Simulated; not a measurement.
Species: neutral meitnerium. Configuration: [Rn] 5f14 7s2 6d(up 4, down 3) (spins set by hand, not the high-spin state).

Calculated with a radial shooting solver on a logarithmic mesh with Libxc functionals: scalar-relativistic Kohn-Sham, PBEsol, spin-polarised, spherical densities, finite nucleus; Fermi nuclear charge, rms radius 6.02 fm (estimated from 0.836 A^(1/3) + 0.57 fm).

Energy parts (hartree):
| part | energy |
|---|---|
| total | -43579.6211 |
| kinetic | 56356.1220 |
| electron-nucleus | -114971.3914 |
| Hartree | 15673.7467 |
| exchange-correlation | -638.0984 |

Orbitals (lengths in bohr, moments of r in powers of bohr; r(max) is where P^2 peaks):
| orbital | occ. | eigenvalue (hartree) | r(max) |
|---|---|---|---|
| 1s up | 1 | -6556.628 | 0.005672 |
| 1s down | 1 | -6556.628 | 0.005672 |
| 2s up | 1 | -1316.806 | 0.03619 |
| 2s down | 1 | -1316.805 | 0.03619 |
| 2p up | 3 | -1008.805 | 0.03306 |
| 2p down | 3 | -1008.804 | 0.03306 |
| 3s up | 1 | -350.0106 | 0.1043 |
| 3s down | 1 | -350.0102 | 0.1043 |
| 3p up | 3 | -267.4805 | 0.1119 |
| 3p down | 3 | -267.4801 | 0.1119 |
| 3d up | 5 | -214.3192 | 0.09254 |
| 3d down | 5 | -214.3184 | 0.09254 |
| 4s up | 1 | -98.18875 | 0.2311 |
| 4s down | 1 | -98.18790 | 0.2311 |
| 4p up | 3 | -71.44786 | 0.2565 |
| 4p down | 3 | -71.44708 | 0.2565 |
| 4d up | 5 | -51.20744 | 0.2591 |
| 4d down | 5 | -51.20652 | 0.2591 |
| 4f up | 7 | -31.97557 | 0.2189 |
| 4f down | 7 | -31.97469 | 0.2189 |
| 5s up | 1 | -24.58410 | 0.4624 |
| 5s down | 1 | -24.58213 | 0.4624 |
| 5p up | 3 | -15.75481 | 0.5265 |
| 5p down | 3 | -15.75306 | 0.5265 |
| 5d up | 5 | -8.49292 | 0.5808 |
| 5d down | 5 | -8.49114 | 0.5808 |
| 5f up | 7 | -1.83798 | 0.6543 |
| 5f down | 7 | -1.83409 | 0.6543 |
| 6s up | 1 | -4.12327 | 0.9314 |
| 6s down | 1 | -4.11504 | 0.9310 |
| 6p up | 3 | -1.86933 | 1.134 |
| 6p down | 3 | -1.85398 | 1.132 |
| 6d up | 4 | -0.22699 | 1.536 |
| 6d down | 3 | -0.20812 | 1.535 |
| 7s up | 1 | -0.30578 | 2.267 |
| 7s down | 1 | -0.29136 | 2.278 |

The highest occupied level is 6d down at -5.663 eV. Spin moment in Bohr magnetons: 1. Summed over all electrons, <r^2> = 81.73 bohr^2, which gives a Langevin (diamagnetic) susceptibility term of -64.7 x 10^-6 cm^3/mol. The density falls to 0.001 e/bohr^3 at r = 4.53 bohr.

Run time: the run behind this needed 0.5 s on one thread of Arm Neoverse N1. The host was shared with other jobs, which can slow a run.
